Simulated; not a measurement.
Charge is removed step by step from the 5d down level of the astatine ion At+, starting from [Xe] 4f14 5d(up 5, down 5) 6s2 6p4. Calculated with a radial shooting solver on a logarithmic mesh with Libxc functionals: scalar-relativistic Kohn-Sham, LDA (Slater exchange, Perdew-Wang correlation), spin-polarised, spherical densities, point nucleus; open shells are filled with parallel spins first (spin-orbit coupling, left out, can overturn this in heavy ions).

removed (e)	E - E(0) (eV)	eigenvalue (eV)	E minus straight line (eV)
0	0.000	-48.523	0.000
0.125	6.173	-50.297	-0.798
0.25	12.569	-52.092	-1.373
0.375	19.190	-53.908	-1.722
0.5	26.040	-55.744	-1.844
0.625	33.120	-57.599	-1.734
0.75	40.433	-59.472	-1.392
0.875	47.981	-61.364	-0.815
1	55.767	-63.272	0.000

Removing the whole electron costs 55.767 eV by Delta-SCF, against 48.523 eV from minus the eigenvalue at the starting occupation. Slater's transition state (half an electron removed) gives 55.744 eV. Integrating minus the eigenvalue over the occupation (Janak's theorem) gives 55.795 eV. In this scalar-relativistic scheme the density is built from large components alone, so the theorem holds only approximately. The mean slope of the eigenvalue, de/dn, is 14.7 eV per electron.

Run times: 9 timed runs behind this needed 0.25 to 0.31 s of wall time each (median 0.26 s), on one thread (processor not recorded).
